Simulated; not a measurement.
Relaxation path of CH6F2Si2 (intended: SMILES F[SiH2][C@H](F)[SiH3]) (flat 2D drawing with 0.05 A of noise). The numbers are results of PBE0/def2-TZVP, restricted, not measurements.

SMILES: [C@H]([SiH3])(F)[SiH2]F
```xyz
11

F     -3.3296    -0.1702    -0.0466
Si    -1.6509     0.0041     0.0124
C      0.0696    -0.1218     0.0700
F      0.0791     1.7045    -0.0360
Si     1.7202    -0.0298     0.0907
H     -1.6539    -1.5207    -0.0088
H     -1.7174     1.4172    -0.0324
H     -0.0256    -1.0281     0.0005
H      1.6697     1.3349    -0.1154
H      1.7294    -1.6148     0.1057
H      3.1093     0.0247    -0.0401
```
Charge 0, spin multiplicity 1.

Energy above the end point at the optimiser's evaluations (trial steps that it rejected included):

(evaluation, kcal/mol): (1, 309.77); (3, 202.09); (4, 176.38); (6, 184.78); (7, 117.76); (9, 82.81); (11, 44.88); (12, 31.81); (14, 14.20); (16, 6.19); (17, 4.94); (19, 3.65); (20, 2.96); (22, 2.46); (24, 2.20); (25, 2.04); (27, 1.28); (29, 1.13); (30, 0.40); (32, 3.01); (33, 0.17); (35, 0.05); (37, 0.02); (38, 0.01); (40, 0.00); (42, 0.00); (43, 0.00); (45, 0.00); (46, 0.00); (48, 0.00)

Distances along the way (Å):

```json
[
 {"evaluation": "1", "H7–H9": "3.39", "C3–F4": "1.83", "Si5–H9": "1.38", "F4–H9": "1.63"},
 {"evaluation": "10", "H7–H9": "2.97", "C3–F4": "2.97", "Si5–H9": "2.48", "F4–H9": "0.90"},
 {"evaluation": "19", "H7–H9": "3.00", "C3–F4": "4.52", "Si5–H9": "3.29", "F4–H9": "0.93"},
 {"evaluation": "29", "H7–H9": "1.97", "C3–F4": "4.64", "Si5–H9": "3.46", "F4–H9": "0.93"},
 {"evaluation": "38", "H7–H9": "1.72", "C3–F4": "4.33", "Si5–H9": "3.61", "F4–H9": "0.93"},
 {"evaluation": "48", "H7–H9": "1.73", "C3–F4": "4.27", "Si5–H9": "3.59", "F4–H9": "0.93"}
]
```

Outcome: it ends as a complex of CH5FSi2 + FH (closest contact H7···H9 1.7 Å), SMILES F.F[SiH2]C=[SiH2]; minimum of the loosely bound pieces (C1). Distances between the pieces and their soft modes are only loosely converged. Another start of this set ends 15.2 kcal/mol lower at this level (the intended structure, SMILES F[SiH2][C@H](F)[SiH3]; C1).
